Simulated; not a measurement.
In4+, 45 electrons, occupied as [Ar] 3d10 4s1 4p6 4d9 5s1 (not the ground configuration).

Method: scalar-relativistic Kohn-Sham, LDA (Slater exchange, Perdew-Wang correlation), spin-polarised, spherical densities, finite nucleus; open shells are filled with parallel spins first (spin-orbit coupling, left out, can overturn this in heavy ions); Fermi nuclear charge, rms radius 4.6156 fm; computed with a radial shooting solver on a logarithmic mesh with Libxc functionals.

Energy parts (eV):
part                       energy
total                 -159668.515
kinetic                166372.903
electron-nucleus      -383645.313
Hartree                 61745.806
exchange-correlation    -4141.911

Orbitals (lengths in bohr, moments of r in powers of bohr; r(max) is where P^2 peaks; r(90%) holds 90 % of the orbital's charge):
orbital,occ.,eigenvalue (eV),r(max),r(90%),<r^4>,<r^2>
1s up,1,-27781.57,0.01924,0.0534,3.729e-06,0.001197
1s down,1,-27781.10,0.01924,0.0534,3.729e-06,0.001197
2s up,1,-4212.306,0.1087,0.199,0.0006533,0.01951
2s down,1,-4211.722,0.1087,0.199,0.0006533,0.01951
2p up,3,-3789.577,0.08693,0.183,0.0004686,0.01537
2p down,3,-3789.050,0.08693,0.183,0.0004685,0.01537
3s up,1,-847.5377,0.3159,0.514,0.02968,0.1394
3s down,1,-846.8887,0.3159,0.514,0.02962,0.1393
3p up,3,-709.0608,0.3090,0.522,0.03144,0.1401
3p down,3,-708.3840,0.3090,0.522,0.03136,0.1400
3d up,5,-493.3816,0.2578,0.512,0.02897,0.1250
3d down,5,-492.6540,0.2578,0.512,0.02886,0.1249
4s up,1,-176.9355,0.7648,1.21,0.9241,0.7903
4s down,0,-174.6798,0.7648,1.21,0.9286,0.7919
4p up,3,-134.7196,0.8077,1.32,1.308,0.9244
4p down,3,-132.5319,0.8081,1.32,1.317,0.9273
4d up,5,-72.7716,0.9019,1.64,3.099,1.350
4d down,4,-70.7409,0.9040,1.65,3.145,1.359
5s up,1,-49.0369,1.846,2.86,28.95,4.510
5s down,0,-47.4061,1.849,2.89,29.94,4.571

The highest occupied level is 5s up at -49.037 eV. The configuration is held as typed, so some empty levels lie below it. Summed over all electrons, <r^2> = 25.54 bohr^2, which gives a Langevin (diamagnetic) susceptibility term of -20.2 x 10^-6 cm^3/mol.

Run on one thread of a shared host, so times are rough (Intel(R) Xeon(R) Platinum 8488C): 0.17 s of CPU time, 0.19 s wall, 14 iterations on 2189 mesh points.
